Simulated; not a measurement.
Reactions of `FCOB[SiH3]`.

Program: an electronic-structure code. Geometries: PBE0-D4/def2-TZVP. ΔE: electronic, gas phase. CCSD(T)/CBS adds triple-zeta CCSD(T) − MP2 to the extrapolated MP2 energy (def2 sets, frozen cores). This one scheme is used for every species, atoms too. Functionals use def2-TZVPP. No spin–orbit coupling; open shells (•) take unrestricted orbitals. Spin–orbit coupling would lower the free atoms: a little for B, C, F, O, Si. Bonds to Ga are less sure, by a few kJ/mol each and by 10 to 20 or more in all where they break to atoms, as the def2 sets lack core-valence functions. Scalar relativity is left out up to krypton. One conformer a species, not always the lowest.

```json
{"reaction": "`FCOB[SiH3]` + CH₃NH₂ → `CNB[SiH3]` + `OCF`", "HF/CBS(def2) (kJ/mol)": "-23", "B2PLYP (kJ/mol)": "-35", "PBE-D4 (kJ/mol)": "-41", "CCSD/CBS(def2) (kJ/mol)": "-33"}
{"reaction": "`FCOB[SiH3]` → B• + C• + F• + 6 H• + O• + Si•", "HF/CBS(def2) (kJ/mol)": "2907", "B2PLYP (kJ/mol)": "3878", "PBE-D4 (kJ/mol)": "3981", "CCSD/CBS(def2) (kJ/mol)": "3860"}
{"reaction": "`FCOB[SiH3]` + CH₃NH₂ → `CNBOCF` + SiH₄", "HF/CBS(def2) (kJ/mol)": "-162", "B2PLYP (kJ/mol)": "-159", "PBE-D4 (kJ/mol)": "-146", "CCSD/CBS(def2) (kJ/mol)": "-153"}
{"reaction": "`FCOB[SiH3]` + H₂O → `OBOCF` + SiH₄", "HF/CBS(def2) (kJ/mol)": "-192", "B2PLYP (kJ/mol)": "-176", "PBE-D4 (kJ/mol)": "-157", "CCSD/CBS(def2) (kJ/mol)": "-165"}
{"reaction": "`FCOB[SiH3]` + `BO` → `BOB[SiH3]` + `OCF`", "HF/CBS(def2) (kJ/mol)": "10", "B2PLYP (kJ/mol)": "24", "PBE-D4 (kJ/mol)": "32", "CCSD/CBS(def2) (kJ/mol)": "22"}
{"reaction": "`FCOB[SiH3]` → `BOCF` + `[SiH2]`", "HF/CBS(def2) (kJ/mol)": "182", "B2PLYP (kJ/mol)": "203", "PBE-D4 (kJ/mol)": "224", "CCSD/CBS(def2) (kJ/mol)": "205"}
{"reaction": "`FCOB[SiH3]` + `C[O][Al]([OH])[OH]` → `C[O][Al]([OH])[O][SiH3]` + `BOCF`", "HF/CBS(def2) (kJ/mol)": "-169", "B2PLYP (kJ/mol)": "-140", "PBE-D4 (kJ/mol)": "-109", "CCSD/CBS(def2) (kJ/mol)": "-138"}
{"reaction": "`FCOB[SiH3]` + `[SiH3]S` → `FCS[SiH3]` + `OB[SiH3]`", "HF/CBS(def2) (kJ/mol)": "5", "B2PLYP (kJ/mol)": "-9", "PBE-D4 (kJ/mol)": "-15", "CCSD/CBS(def2) (kJ/mol)": "-9"}
{"reaction": "`FCOB[SiH3]` → `FBOC[SiH3]`", "HF/CBS(def2) (kJ/mol)": "-218", "B2PLYP (kJ/mol)": "-216", "PBE-D4 (kJ/mol)": "-199", "CCSD/CBS(def2) (kJ/mol)": "-216"}
{"reaction": "`FCOB[SiH3]` + `O[BH][GaH2]` → `[SiH3][BH][GaH2]` + `OBOCF`", "HF/CBS(def2) (kJ/mol)": "-37", "B2PLYP (kJ/mol)": "-26", "PBE-D4 (kJ/mol)": "-24", "CCSD/CBS(def2) (kJ/mol)": "-30"}
```

Q: Give the CCSD(T)/CBS values in the same order. (Best estimate.)

A: the program gave: -34, 3913, -153, -163, 25, 210, -134, -11, -215, -28 kJ/mol.

Largest T1 diagnostic: 0.015, for `[SiH3][BH][GaH2]`.

Wall-clock times of runs on species here (3 to 13 atoms): PBE-D4/def2-TZVPP single point (20 runs), 0.25 to 5.5 s each on 2 to 4 threads, plus one NVIDIA H100 GPU for one of the runs; PBE0-D4/def2-TZVPP single point (20 runs), 0.2 to 7.5 s each on 2 to 4 threads, plus one NVIDIA H100 GPU for one of the runs; PBE0-D4/def2-TZVP relaxation (20 runs), 0.8 s to 3 min each on 2 to 4 threads, plus one NVIDIA H100 GPU for one of the runs; CCSD(T)/def2-TZVPP single point (20 runs), 0.3 s to 9.9 min each on 2 to 4 threads, plus one NVIDIA H100 GPU for one of the runs; PBE0-D4/def2-TZVP vibrational analysis (18 runs), 0.8 s to 3.5 min each on 2 to 4 threads, plus one NVIDIA H100 GPU for one of the runs. They ran on various AMD EPYC, Arm Neoverse and Intel Xeon processors (where recorded). Some hosts and some GPUs were shared, and the program was a development build.
